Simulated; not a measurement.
The gradient vanishes at this geometry of [ScH2]+.

```xyz
3

Sc     0.0000     0.0000     0.0000
H      0.0000     0.0000     1.8409
H      0.0000     0.0000    -1.8409
```
Charge +1, spin multiplicity 1.

**Question.** Minimum or saddle, according to PBE/def2-TZVP, restricted?

**Answer.** Saddle of order 2, 1591i, 1591i cm⁻¹. Vibrational wavenumbers (cm⁻¹): 1591i, 1591i, 1377, 1576. The lowest imaginary mode moves mainly H2, H3. Stepping along it and relaxing lowers the energy by 34.5 kcal/mol: the bonds are kept, in a shape that is bent, 108° (that point against this one: H–Sc 1.74 against 1.84 Å; sorted bond angles differing by up to 72°), and the point group is then C2v (minimum).
